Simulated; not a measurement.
NiH2(CO)2 (C2H2NiO2). The state is a singlet with charge 0. Geometry PBE0-D4/def2-SVP; atoms count from 1.

| atom | x (Å) | y (Å) | z (Å) |
| --- | --- | --- | --- |
| C1 | -1.143 | -0.142 | -1.164 |
| C2 | 1.315 | 0.958 | 0.187 |
| Ni3 | -0.036 | -0.169 | 0.202 |
| O4 | -1.815 | -0.063 | -2.084 |
| O5 | 2.164 | 1.717 | 0.103 |
| H6 | 0.111 | -0.993 | 1.573 |
| H7 | -0.596 | -1.309 | 1.185 |

The restricted singlet is unstable towards broken spin symmetry in Hartree–Fock (as tested in another run); at PBE0-D4/def2-TZVP this wasn't settled. In the singlet, H6 and H7 lie 0.87 Å apart (atoms count from 1), so H2 has formed as a molecule.

(1) Estimate the Mulliken populations from the PBE0/def2-TZVP orbitals of the program.

(2) And the Mayer bond orders between heavy atoms (over 0.3)?

Results:

(1) 
| atom | charge (e) | d electrons |
| --- | --- | --- |
| C1 | -0.10 | – |
| C2 | -0.10 | – |
| Ni3 | 0.21 | 8.99 |
| O4 | -0.06 | – |
| O5 | -0.06 | – |
| H6 | 0.05 | – |
| H7 | 0.05 | – |
Mulliken values depend strongly on the basis.

(2) C1–Ni3 0.88 (1.76 Å); C2–Ni3 0.88 (1.76 Å); C1–O4 2.29 (1.14 Å); C2–O5 2.29 (1.14 Å).
